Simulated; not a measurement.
Compare A (`B[SiH](C)BF`) with its isomer B (`BB(C)[SiH2]F`).

Computed with an electronic-structure code on PBE0-D4/def2-TZVP structures; ΔE is electronic, products minus reactants. CCSD(T)/CBS adds triple-zeta CCSD(T) − MP2 to the extrapolated MP2 energy (def2 sets, frozen cores). Functionals use def2-TZVPP. B3LYP here is the variant with VWN-RPA as its local correlation; programs differ in this. One conformer a species, not always the lowest.

Task: Which is lower in electronic energy at CCSD(T)/CBS, and by how much? (Estimate.)

Result: The calculation gave: B, by 22.9 kJ/mol.

Task: Give E(B) − E(A) in kJ/mol with CCSD(T)/def2-TZVPP, ωB97M-V, HF/def2-TZVPP, B3LYP, MP2/def2-TZVPP, PBE0-D4, PBE-D4. (An estimate is asked.)

Result: Computed: CCSD(T)/def2-TZVPP -18.3, ωB97M-V -25.7, HF/def2-TZVPP -24.9, B3LYP -27.2, MP2/def2-TZVPP -22.3, PBE0-D4 -23.0, PBE-D4 -22.0. None reverses the order clearly.

Largest T1 diagnostic: 0.014.

Wall-clock times of runs on species here (12 atoms): PBE-D4/def2-TZVPP single point (2 runs), 2.5 to 3 s each; CCSD(T)/def2-TZVPP single point (2 runs), 2.3 to 3.6 min each. They ran on 4 threads of Arm Neoverse V1. The hosts were shared, and the program was a development build.
